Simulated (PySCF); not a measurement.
C2H9InN2 (SMILES C[NH][InH][NH]C), singlet, at a GFN2-xTB geometry (such geometries of metal compounds can be far from the true shape) (all electrons, no relativity); CASSCF(6,7)/STO-3G in PySCF.

A correct input:

PySCF was given this input:
```python
from pyscf import gto, scf, mcscf
import numpy

mol = gto.Mole()
mol.atom = '''
    In   -0.340103    0.122769    0.366098
    H    -1.413496    1.088950    1.324832
    N    -0.029021    0.598455   -1.627381
    C    -1.003255    1.428708   -2.320723
    H     0.197092   -0.212194   -2.197779
    H    -1.862766    0.870666   -2.714059
    H    -0.516595    1.939040   -3.159331
    H    -1.372823    2.191000   -1.630753
    N     1.127268   -0.962661    1.342825
    C     2.046708   -1.755671    0.542354
    H     0.766910   -1.525963    2.107654
    H     1.627727   -2.711319    0.194151
    H     2.945132   -1.976932    1.127809
    H     2.345434   -1.167716   -0.329231
'''
mol.basis = 'sto-3g'
mol.charge = 0
mol.spin = 0
mol.verbose = 4
mol.build()

mf = scf.RHF(mol)
mf.kernel()
mc = mcscf.CASSCF(mf, 7, 6)
mc.fix_spin_(ss=0.0)
mc.kernel()
occ = numpy.linalg.eigvalsh(mc.fcisolver.make_rdm1(mc.ci, mc.ncas, mc.nelecas))[::-1]
ss = mc.fcisolver.spin_square(mc.ci, mc.ncas, mc.nelecas)[0]
print('natural occupations', occ.round(4), ' <S^2>', round(ss, 4))
```

It converges to -5870.45775 Eh.

Edit:
```diff
 mf.kernel()
-mc = mcscf.CASSCF(mf, 7, 6)
+mc = mcscf.CASSCF(mf, 57, 6)
 mc.fix_spin_(ss=0.0)
```

Problem. What happens when this is run?

Solution. The active space reaches past the basis. The run stops with an error: `AssertionError`.

Edit:
```diff
 mc.fix_spin_(ss=0.0)
+mc.max_cycle_macro = 1
 mc.kernel()
```

Problem. Predict the outcome of the edited job.

Solution. max_cycle_macro is too small. The run doesn't converge: `1-step CASSCF not converged,   1 macro ( 21 JK   4 micro) steps`.

Edit:
```diff
 mf.kernel()
-mc = mcscf.CASSCF(mf, 7, 6)
+mc = mcscf.CASSCF(mf, 6, 7)
 mc.fix_spin_(ss=0.0)
```

Problem. What does the program do after this edit?

Solution. The numbers of orbitals and electrons are swapped; PySCF takes orbitals first. The run stops with an error: `AssertionError`.
